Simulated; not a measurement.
Results of a calculation; reference values are marked as such.
All-electron atom: Rb XXXII in [He] 2s2 2p1.75 3d0.25 (fractional occupations, a model configuration).

Code: a radial shooting solver on a logarithmic mesh with Libxc functionals. Model: Dirac Kohn-Sham, PBEsol, spin-unpolarised, spherical densities, finite nucleus; open shells fill j = l - 1/2 first; Fermi nuclear charge, rms radius 4.2036 fm.

Energy parts (hartree):
total: -1951.47408
kinetic: 2029.37861
electron-nucleus: -4096.97532
Hartree: 153.84353
exchange-correlation: -37.72090

Orbitals (lengths in bohr, moments of r in powers of bohr; r(max) is where P^2 peaks; r(90%) holds 90 % of the orbital's charge):
| orbital | occ. | eigenvalue (hartree) | r(90%) | r(max) | <r^2> | small-component weight |
|---|---|---|---|---|---|---|
| 1s1/2 | 2 | -634.0515 | 0.0718 | 0.02626 | 0.002170 | 1.81e-02 |
| 2s1/2 | 2 | -142.3792 | 0.257 | 0.1444 | 0.03289 | 4.10e-03 |
| 2p1/2 | 1.75 | -138.2447 | 0.229 | 0.1118 | 0.02430 | 4.05e-03 |
| 2p3/2 | 0 | -135.6270 | 0.233 | 0.1149 | 0.02541 | 3.97e-03 |
| 3s1/2 | 0 | -59.78842 | 0.568 | 0.3765 | 0.1755 | 1.67e-03 |
| 3p1/2 | 0 | -58.41484 | 0.547 | 0.3521 | 0.1583 | 1.65e-03 |
| 3p3/2 | 0 | -57.69718 | 0.554 | 0.3574 | 0.1626 | 1.63e-03 |
| 3d3/2 | 0.25 | -56.17641 | 0.486 | 0.2734 | 0.1182 | 1.58e-03 |
| 3d5/2 | 0 | -55.97964 | 0.488 | 0.2749 | 0.1193 | 1.58e-03 |
| 4d3/2 | 0 | -31.20221 | 0.942 | 0.6557 | 0.4845 | 8.69e-04 |
| 4d5/2 | 0 | -31.11985 | 0.944 | 0.6579 | 0.4875 | 8.66e-04 |
| 4f5/2 | 0 | -30.73339 | 0.819 | 0.5027 | 0.3563 | 8.40e-04 |
| 4f7/2 | 0 | -30.69740 | 0.820 | 0.5037 | 0.3575 | 8.39e-04 |

The highest occupied level is 3d3/2 at -1528.6 eV. The configuration is held as typed, so some empty levels lie below it. The density falls to 0.001 e/bohr^3 at r = 0.79 bohr.

Cost: the run behind this took 0.08 s (wall time) on one thread (processor not recorded).
